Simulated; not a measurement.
C₄H₆NO, charge -1, singlet, geometry from GFN2-xTB (a state made from the parent by changing its charge) (a gas-phase anion, which may not be bound at this level), atoms displaced at random by about 0.08 Å a coordinate; B3LYP/STO-3G, gradient.

Here is a job for the program.
Input:
```yaml
crystal:
  periodic: [false, false, false]
  atoms:
    - {symbol: O, position_ang: [1.84437605, -0.71853386, -0.45097670]}
    - {symbol: C, position_ang: [0.71628534, -0.34608903, -0.22951717]}
    - {symbol: C, position_ang: [0.30112243, 1.17757368, 0.24487769]}
    - {symbol: C, position_ang: [-0.95091689, 1.02646313, 0.63015843]}
    - {symbol: C, position_ang: [-1.62654192, -0.61617356, -0.14742668]}
    - {symbol: N, position_ang: [-0.18539515, -1.14707853, -0.23262772]}
    - {symbol: H, position_ang: [0.33453505, 1.87447499, -0.68180506]}
    - {symbol: H, position_ang: [0.97991275, 1.51244641, 1.08912344]}
    - {symbol: H, position_ang: [-1.11303261, 0.89431617, 1.82264519]}
    - {symbol: H, position_ang: [-1.67794576, 1.82983179, 0.32778579]}
    - {symbol: H, position_ang: [-2.02757526, -0.22921917, -0.84872541]}
    - {symbol: H, position_ang: [-2.14892705, -0.99736167, 0.55786781]}
basis:
  gaussian:
    orbitals: STO-3G
hamiltonian:
  xc: b3lyp
total_charge: -1
output: {forces: true}
```

### Question
Write the output that the program gives for this input, abridged.

### Answer

```
Functional definition: B3LYP
514 factors; integrals over basis functions are off by at most 3.9e-5 eV
mean field evaluation 1: about -7669.8049 eV, gradient 3.6e1 eV
mean field evaluation 2: about -7654.6917 eV, gradient 8.7e1 eV
mean field evaluation 4: about -7673.6092 eV, gradient 5.9e0 eV
mean field evaluation 8: about -7673.6661 eV, gradient 2.8e-1 eV
mean field evaluation 16: about -7673.6665 eV, gradient 1.3e-5 eV
mean field -7673.66646317 eV, -282.0020411237 hartree, gradient 1.4e-5 eV, S^2 0.000000; 0 other end points of the search recorded, 0 dependent functions left out
the calculation of the forces begins
reference -7673.66662874 eV, -282.0020472081 hartree; 23, 23 occupied and 13, 13 virtual orbitals, 514 factors
Total energy: -7673.66662874 eV, -282.0020472081 hartree
Atom 0 at     1.844376    -0.718534    -0.450977 Å, force     8.202040    -0.043774    -1.190195 eV/Å
Atom 1 at     0.716285    -0.346089    -0.229517 Å, force     5.070867     6.717260     0.530309 eV/Å
Atom 2 at     0.301122     1.177574     0.244878 Å, force     8.840921     3.018896    -3.303841 eV/Å
Atom 3 at    -0.950917     1.026463     0.630158 Å, force   -13.341674    -1.782116     5.592461 eV/Å
Atom 4 at    -1.626542    -0.616174    -0.147427 Å, force    16.015746     1.395315     8.023712 eV/Å
Atom 5 at    -0.185395    -1.147079    -0.232628 Å, force   -14.490677    -9.388877    -0.904762 eV/Å
Atom 6 at     0.334535     1.874475    -0.681805 Å, force     0.768269    -0.946410     1.660490 eV/Å
Atom 7 at     0.979913     1.512446     1.089123 Å, force    -0.097466    -0.144932    -1.399635 eV/Å
Atom 8 at    -1.113033     0.894316     1.822645 Å, force     0.409682     0.151563    -3.055955 eV/Å
Atom 9 at    -1.677946     1.829832     0.327786 Å, force     0.235758    -0.519801     0.178331 eV/Å
Atom 10 at    -2.027575    -0.229219    -0.848725 Å, force    -6.680647     5.174015   -11.808013 eV/Å
Atom 11 at    -2.148927    -0.997362     0.557868 Å, force    -4.932819    -3.631139     5.677099 eV/Å
Dipole moment:    -0.486597     0.615519     0.173103 e Å
```
